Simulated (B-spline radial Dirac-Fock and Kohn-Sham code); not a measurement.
# Compton profile of Ra⁴²⁺

System: radium as Ra⁴²⁺, [Kr] 4d10.

Calculated with a radial atomic solver, using the impulse approximation on Dirac-Fock orbitals of the configuration average with a finite nucleus. pz is in atomic units of momentum; subshell profiles are per electron, for a selection of subshells; open shells are spread over both j values by their weights.

```tsv
pz	J total	J 2s1/2	J 3p1/2	J 4p3/2	J 4d5/2
0	2.002	0.0285	0.0360	0.0754	0.0564
0.5	1.997	0.0284	0.0360	0.0754	0.0564
0.6	1.995	0.0284	0.0360	0.0754	0.0564
0.8	1.990	0.0284	0.0360	0.0754	0.0564
1	1.984	0.0284	0.0360	0.0753	0.0564
1.2	1.976	0.0283	0.0360	0.0752	0.0564
1.4	1.966	0.0283	0.0360	0.0750	0.0564
1.6	1.955	0.0282	0.0360	0.0747	0.0564
1.8	1.942	0.0281	0.0360	0.0743	0.0563
2	1.927	0.0281	0.0359	0.0737	0.0563
2.5	1.884	0.0279	0.0359	0.0715	0.0562
3	1.831	0.0276	0.0358	0.0681	0.0558
4	1.695	0.0270	0.0354	0.0577	0.0540
5	1.527	0.0262	0.0346	0.0441	0.0499
7	1.160	0.0241	0.0316	0.0195	0.0351
10	0.7438	0.0204	0.0240	0.00722	0.0126
15	0.4319	0.0137	0.0104	0.00553	0.00308
20	0.2721	0.00805	0.00341	0.00178	0.00281
30	0.1140	0.00219	0.00135	0.000482	0.000971
40	0.05440	0.000814	0.00118	0.000384	0.000231
60	0.01765	0.000669	0.000437	9.94e-05	1.59e-05
100	0.004029	0.000300	5.15e-05	6.54e-06	< 1e-6
```

J(0) = 2.002. The 4d5/2 subshell gives the largest part, 17 %.

Mean momentum ⟨p⟩ by subshell (a.u.): 1s1/2 102, 2s1/2 36.4, 2p1/2 47.5, 2p3/2 39.2, 3s1/2 18.4, 3p1/2 21.8, 3p3/2 19.4, 3d3/2 23.3, 3d5/2 22.5, 4s1/2 10.7, 4p1/2 12.0, 4p3/2 11.1, 4d3/2 12.6, 4d5/2 12.3.
